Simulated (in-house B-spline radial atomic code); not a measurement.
Configurations of the protactinium ion Pa⁵⁺, with energies counted from [Xe] 4f14 5d10 6s2 6p6. Computed with a radial B-spline atomic code at the basis-set limit: Dirac-Hartree-Fock, average of configuration, Fermi nucleus of rms radius 5.69952 fm. Energies include first-order Breit, QED and recoil terms.

Occupations are held fixed; configurations that lie above the ionisation limit could autoionise.

```tsv
configuration	E - E(ref) (eV)	highest orbital	its <r> (bohr)
[Xe] 4f14 5d10 6s2 6p5 6d1	27.884	6d5/2	2.266
[Xe] 4f14 5d10 6s2 6p5 7s1	32.809	7s1/2	2.941
[Xe] 4f14 5d10 6s1 6p6 6d1	56.42	6d5/2	2.244
[Xe] 4f14 5d10 6s2 6p5 10f1	68.917	10f7/2	16.41
[Xe] 4f14 5d10 6s2 6p5 9g1	69.753	9g7/2	17.89
[Xe] 4f14 5d10 6s1 6p6 9p1	90.479	9p3/2	8.38
[Xe] 4f14 5d9 6s2 6p6 7f1	140.2	7f7/2	6.042
[Xe] 4f14 5d9 6s2 6p6 7g1	147.43	7g7/2	9.998
[Kr] 4d10 4f14 5s2 5p5 5d10 6s2 6p6 6f1	250.96	6f7/2	3.578
[Kr] 4d10 4f14 5s2 5p5 5d10 6s2 6p6 10s1	266.3	10s1/2	10.37
[Kr] 4d10 4f14 5s2 5p5 5d10 6s2 6p6 7g1	267.83	7g7/2	9.993
[Kr] 4d10 4f14 5s2 5p5 5d10 6s2 6p6 10f1	271.07	10f7/2	16.27
[Xe] 4f13 5d10 6s2 6p6 7s1	382.74	7s1/2	2.89
```

Task: Order these further configurations by energy, lowest first.
A. [Xe] 4f14 5d9 6s2 6p6 9s1
B. [Xe] 4f13 5d10 6s2 6p6 9p1
C. [Xe] 4f14 5d9 6s2 6p6 9f1
D. [Xe] 4f14 5d10 5f1 6s2 6p5
E. [Xe] 4f14 5d9 6s2 6p6 8p1

Result: D (19.581 eV), E (135.96 eV), A (141.07 eV), C (148.58 eV), B (411.89 eV).

Task: How far above the reference does [Xe] 4f14 5d10 6s1 6p6 6g1 lie?

Result: 91.13 eV; its least bound orbital is 6g7/2 with <r> = 6.897 bohr.

Task: How far above the reference does [Kr] 4d10 4f14 5s2 5p5 5d10 5g1 6s2 6p6 lie?

Result: 258.11 eV; its least bound orbital is 5g7/2 with <r> = 4.3 bohr.

Task: How far above the reference does [Kr] 4d9 4f14 5s2 5p6 5d10 6s2 6p6 9f1 lie?

Result: 783.32 eV; its least bound orbital is 9f7/2 with <r> = 12.32 bohr.

Task: One of these lies 78.88 eV from the reference. Which?
A. [Xe] 4f14 5d10 6s1 6p6 10g1
B. [Kr] 4d9 4f14 5s2 5p6 5d10 6s2 6p6 8p1
C. [Xe] 4f13 5d10 6s2 6p6 9s1
D. [Xe] 4f14 5d10 6s1 6p6 7d1

Result: D.

Timing: 27 timed runs behind this took 1.5 to 4 s of wall time each (median 1.8 s), on one thread (processor not recorded).
